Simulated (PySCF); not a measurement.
A species of formula C4H11NO3Si has this rotational fingerprint, computed with PBE0/pcSseg-1 in PySCF (dipole) on a GFN2-xTB geometry, gas phase:

- Rotational constants: A = 2211, B = 732.1, C = 669.7 MHz
- Dipole components: |μa| = 4.22 D, |μb| = 1.14 D, |μc| = 0.93 D
- Inertial defect: -164.22 u·Å²
- κ: -0.92

**Question.** Which candidate fits, each taken in the one conformer that was computed?
A. `[CH3:1][O:2][Si@@H:3]([NH2:4])[O:5][C@H:6]([CH3:7])[CH:8]=[O:9]` with C1–O2–Si3–N4 62°, O2–Si3–N4–H -55° and 165°, O2–Si3–O5–C6 -172°, Si3–O5–C6–C7 -172°, O5–C6–C8–O9 -142°
B. `[CH3:1][C@@H:2]([O:3][CH:4]=[O:5])[O:6][Si@@H:7]([CH3:8])[NH2:9]` with C1–C2–O3–C4 -152°, C2–O3–C4–O5 2°, C1–C2–O6–Si7 163°, C2–O6–Si7–C8 84°, O6–Si7–N9–H -13° and -156°
C. `[CH3:1][O:2][Si@@H:3]([NH2:4])[O:5][C@@H:6]([CH3:7])[CH:8]=[O:9]` with C1–O2–Si3–N4 59°, O2–Si3–N4–H -71° and 153°, O2–Si3–O5–C6 37°, Si3–O5–C6–C7 112°, O5–C6–C8–O9 -166°
D. `[CH3:1][N:2]([CH3:3])[Si@H:4]([OH:5])[CH2:6][C:7](=[O:8])[OH:9]` with C1–N2–Si4–O5 170°, N2–Si4–O5–H -133°, N2–Si4–C6–C7 162°, Si4–C6–C7–O8 -64°, C6–C7–O9–H -176°
E. `[CH3:1][N:2]([CH3:3])[SiH2:4][O:5][CH2:6][C:7](=[O:8])[OH:9]` with C1–N2–Si4–O5 162°, N2–Si4–O5–C6 159°, Si4–O5–C6–C7 -73°, O5–C6–C7–O8 9°, C6–C7–O9–H 180°
F. `[CH3:1][O:2][C@@H:3]1[CH2:4][O:5][Si@:6]([CH3:7])([NH2:8])[O:9]1` with C1–O2–C3–C4 179°, O5–Si6–N8–H -50° and 91°, O2–C3–C4–O5 -97°, C3–C4–O5–Si6 -10°, C4–O5–Si6–C7 -122°, O5–Si6–O9–C3 20°

**Answer.** C. It is CO[Si@@H](N)O[C@@H](C)C=O, a near-prolate asymmetric top, point group C1. The candidates at the same level (rigid rotor, commonest isotopes):

```json
{"SMILES": "CN(C)[Si@H](O)CC(=O)O", "A (MHz)": "2852", "B (MHz)": "778.7", "C (MHz)": "660.9", "μa (D)": "0.09", "μb (D)": "2.23", "μc (D)": "0.27", "Δ (u·Å²)": "-61.51", "point group": "C1", "rotor": "asymmetric top"}
{"SMILES": "CO[Si@@H](N)O[C@H](C)C=O", "A (MHz)": "2628", "B (MHz)": "787.3", "C (MHz)": "644.4", "μa (D)": "1.97", "μb (D)": "0.34", "μc (D)": "0.69", "Δ (u·Å²)": "-49.91", "point group": "C1", "rotor": "asymmetric top"}
{"SMILES": "CN(C)[SiH2]OCC(=O)O", "A (MHz)": "3341", "B (MHz)": "666.7", "C (MHz)": "621.2", "μa (D)": "1.50", "μb (D)": "0.26", "μc (D)": "0.20", "Δ (u·Å²)": "-95.79", "point group": "C1", "rotor": "near-prolate asymmetric top"}
{"SMILES": "C[C@@H](OC=O)O[Si@@H](C)N", "A (MHz)": "1804", "B (MHz)": "1106", "C (MHz)": "770.4", "μa (D)": "0.04", "μb (D)": "0.91", "μc (D)": "1.67", "Δ (u·Å²)": "-81.17", "point group": "C1", "rotor": "asymmetric top"}
{"SMILES": "CO[Si@@H](N)O[C@@H](C)C=O", "A (MHz)": "2211", "B (MHz)": "732.1", "C (MHz)": "669.7", "μa (D)": "4.22", "μb (D)": "1.14", "μc (D)": "0.93", "Δ (u·Å²)": "-164.22", "point group": "C1", "rotor": "near-prolate asymmetric top"}
{"SMILES": "CO[C@@H]1CO[Si@](C)(N)O1", "A (MHz)": "2340", "B (MHz)": "1087", "C (MHz)": "943.5", "μa (D)": "0.11", "μb (D)": "0.60", "μc (D)": "0.02", "Δ (u·Å²)": "-145.25", "point group": "C1", "rotor": "asymmetric top"}
```

`CN(C)[Si@H](O)CC(=O)O` has A 29 % too high; `C[C@@H](OC=O)O[Si@@H](C)N` has B 51 % too high; `CN(C)[SiH2]OCC(=O)O` has A 51 % too high; `CO[Si@@H](N)O[C@H](C)C=O` has A 19 % too high; `CO[C@@H]1CO[Si@](C)(N)O1` has B 48 % too high. No structure here is proved a minimum.

Timing: 6 timed runs behind this (PBE0/pcSseg-1 NMR shielding; inputs of 20 atoms) needed 46 to 80 s of wall time each (median 47 s), on one thread of Arm Neoverse N1 or Arm Neoverse V1. The hosts were shared with other jobs.
